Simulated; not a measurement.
```yaml
crystal:
  periodic: [false, false, false]
  atoms:
    - {symbol: Mg, position_ang: [0.056456, -1.613298, -0.201091]}
    - {symbol: Mg, position_ang: [-0.915188, 1.031297, -1.483920]}
    - {symbol: Mg, position_ang: [1.001703, 0.712341, 1.609927]}
    - {symbol: Se, position_ang: [1.654878, 0.319356, -0.992495]}
    - {symbol: Se, position_ang: [-0.267513, 2.607548, 0.434558]}
    - {symbol: Se, position_ang: [0.449129, -1.730574, 2.277136]}
    - {symbol: Se, position_ang: [-1.979465, -1.326671, -1.644115]}
basis:
  gaussian: {orbitals: def2-TZVPD, initial_orbitals: start.molden}
total_charge: -1
magnetization: {spin_polarized: true, initial_magnetization: 3}
hamiltonian: {xc: pbe0, dispersion: d4}
scf: {omitted_lower_state_checks: [starts]}
output: {orbitals: {seedname: orbitals}}
```

The file start.molden holds the orbitals of an earlier run on this structure, at another level or in another basis.

```sh
$ dft run in.yaml --threads 4 --pin off --events-out ev --progress --plain --max-ram 4787MiB
```

(1) Does this run fit into the memory that it is given?

Results:

(1) No. It has 333 basis functions, and the program plans for 6 GiB where 5 GiB are given.

The PBE0-D4/def2-TZVPD single point behind this (7 atoms in its input) lasted 4.2 s of wall time on 4 threads of Arm Neoverse V1. The host was shared, and the program was a development build.
